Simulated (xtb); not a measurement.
xtb input (GFN2-xTB):

```bash
xtb mol.xyz --gfn 2 --ohess tight --chrg 0 --uhf 1
```
mol.xyz:
```
5

B      0.21429266    -0.01702520    -0.71916539
H     -0.38113337     1.03678170    -1.03921890
H     -0.33385987    -1.04362792    -1.00184419
C      0.21778164    -0.00412943     0.82236940
O      0.20118028     0.02004696     1.97099031
```

End of the output:

```
optimized geometry written to: xtbopt.xyz

           -------------------------------------------------
          | TOTAL ENERGY               -8.394120642158 Eh   |
          | TOTAL ENTHALPY             -8.362782917375 Eh   |
          | TOTAL FREE ENERGY          -8.390999845317 Eh   |
          | GRADIENT NORM               0.000339800597 Eh/α |
          | HOMO-LUMO GAP               1.903876986181 eV   |
           -------------------------------------------------

------------------------------------------------------------------------
------------------------------------------------------------------------
 total:
 SCF:
 ANC optimizer:
 analytical hessian:
```
